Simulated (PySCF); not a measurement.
glyoxal (C$_{2}$H$_{2}$O$_{2}$), singlet, at a GFN2-xTB geometry; SCAN/6-31G* (PySCF).

A correct input:

PySCF was given this input:
```python
from pyscf import gto, scf, dft

mol = gto.Mole()
mol.atom = '''
    C     0.020264    0.758340    0.007480
    C    -0.020264   -0.758340   -0.007480
    O     1.039602    1.385374    0.031588
    H    -0.979080    1.228412   -0.005972
    O    -1.039602   -1.385374   -0.031588
    H     0.979080   -1.228412    0.005972
'''
mol.basis = '6-31g*'
mol.charge = 0
mol.spin = 0
mol.verbose = 4
mol.build()

mf = dft.RKS(mol)
mf.xc = 'scan'
mf.kernel()
```

It converges to -227.72114 Eh.

Edit:
```diff
 mol.spin = 0
+mol.max_memory = 4
 mol.build()
```

Problem. What does the program do after this edit?

Solution. max_memory was typed in GB, but PySCF reads MB. The program accepts it and gives the same energy as the correct input, -227.72114 Eh, so here the slip does no harm.

Edit:
```diff
 mf.xc = 'scan'
-mf.kernel()
+mf.kernel
+print('E =', mf.e_tot)
```

Problem. What does the program do after this edit?

Solution. mf.kernel was named but not called. No SCF is run; the script ends without an error and prints an energy of 0.

Edit:
```diff
 mf.xc = 'scan'
+mf.grids.level = 0
 mf.kernel()
```

Problem. What does the program do after this edit?

Solution. grids.level = 0 is too coarse. The run ends without an error, but with the wrong result: -227.76580 Eh against -227.72114 Eh for the correct input (-28.02 kcal/mol). Signs: electrons on the grid 30.017 in place of 30.000.
